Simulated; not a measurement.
The gradient vanishes at this geometry of [GeOF]+ (point group C∞v).

```xyz
3

Ge     0.0195     0.0000    -0.0003
O      1.6320     0.0000    -0.0142
F     -1.6515     0.0000     0.0144
```
Charge +1, spin multiplicity 1.

Problem. Is this stationary point a minimum or a saddle point for PBE-D3(BJ)/def2-TZVP, restricted? Give the evidence from the Hessian.

Solution. Minimum. Harmonic wavenumbers (cm⁻¹): 165, 165, 757, 1030. The finite-difference Hessian keeps the D3 coordination weights fixed.
